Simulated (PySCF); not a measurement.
Vertical excitation energies

Compound: In(SeMe2)Me3, C5H15InSe.
Z-matrix (Å and degrees, PBE0-D3(BJ)/def2-SVP geometry), rows numbered from 1:
```
In
Se  1  2.9147
C   2  1.9388  1   99.66
C   2  1.9391  1   95.48  3   -98.96
H   3  1.0974  2  109.89  1   -41.29
H   3  1.0979  2  109.98  1  -163.73
H   3  1.0982  2  106.99  1    77.38
H   4  1.0980  2  109.88  1    45.03
H   4  1.0978  2  110.04  1   167.46
H   4  1.0978  2  106.80  1   -73.42
C   1  2.1906  2   95.73  3    33.47
H  11  1.1020  1  109.38  2   170.26
H  11  1.1020  1  112.43  2    51.46
H  11  1.1011  1  111.75  2   -71.06
C   1  2.1808  2   98.08  3   -86.70
H  15  1.1017  1  110.15  2  -174.79
H  15  1.1008  1  111.55  2    65.69
H  15  1.1006  1  111.03  2   -55.56
C   1  2.1874  2   93.68  3   152.38
H  19  1.1015  1  110.24  2   164.67
H  19  1.1016  1  110.92  2    46.05
H  19  1.1007  1  111.86  2   -75.45
```

Computed, not measured: PySCF, TDDFT PBE0/def2-SVPD, vertical, gas phase, core orbitals frozen in the response, def2 core potentials past Kr. Spin–orbit coupling is left out.

Question: What does the calculation give for the low-lying excited states?

Answer: 

```
state  λ (nm)  E (eV)       f   main configurations (H = HOMO, L = LUMO)
   S1   236.8    5.24  0.0008                     H-2→L (84%), H→L (13%)
   S2   231.1    5.36   0.014                     H-1→L (55%), H→L (39%)
   S3   230.8    5.37  0.0066                     H→L (48%), H-1→L (44%)
   S4   218.8    5.67   0.069    H→L+1 (53%), H→L+2 (22%), H-1→L+1 (13%)
   S5   218.0    5.69   0.061   H-1→L+1 (49%), H-1→L+2 (26%), H→L+2 (9%)
   S6   214.8    5.77   0.019    H→L+2 (36%), H→L+1 (21%), H-1→L+2 (19%)
   S7   213.1    5.82  0.0049  H-1→L+2 (31%), H-1→L+1 (27%), H→L+1 (14%)
   S8   206.2    6.01   0.052                 H-2→L+1 (66%), H→L+3 (18%)
   S9   205.9    6.02   0.018  H→L+3 (42%), H-2→L+1 (20%), H-1→L+3 (16%)
  S10   204.1    6.07  0.0001  H-1→L+3 (60%), H→L+3 (19%), H-1→L+2 (12%)
```

Triplets (Tamm–Dancoff): T1 4.80 eV, H-2→L (90%); T2 5.25 eV, H-1→L (54%), H-1→L+1 (18%), H→L (15%); T3 5.28 eV, H→L (38%), H→L+1 (26%), H-1→L (17%); T4 5.38 eV, H→L (33%), H→L+1 (26%), H-1→L+1 (17%).

The lowest singlet comes at 237 nm (505 kJ/mol) in the ultraviolet; it is very weak; its leading configuration is HOMO-2→LUMO (84%). The strongest level in the table is S4 at 5.67 eV (219 nm, f = 0.069). S2/S3 and S8/S9 lie within about 0.01 eV of each other in each set. Löwdin shares by element: HOMO (one of a set within 0.03 eV) carbon 54% or more, indium 19%, hydrogen 5% or more (atoms not listed hold the other 23%); LUMO selenium 55%, carbon 22% or more (atoms not listed hold the other 23%). Of the 10 states listed, 6 reach f = 0.01 and 1 stays under 0.0005. The listed states span 0.84 eV, and the widest gap between neighbours is 0.29 eV (S3 to S4). Weighted by f, the mean energy of these states is 5.76 eV. Singlets were solved by full linear response, triplets in the Tamm–Dancoff approximation.

Cost: the TDDFT PBE0/def2-SVPD run behind this (22 atoms in its input) took 92 s of wall time on one thread of Intel Xeon 6975P-C, with a peak memory of 1.5 GiB. The host was shared with other jobs.
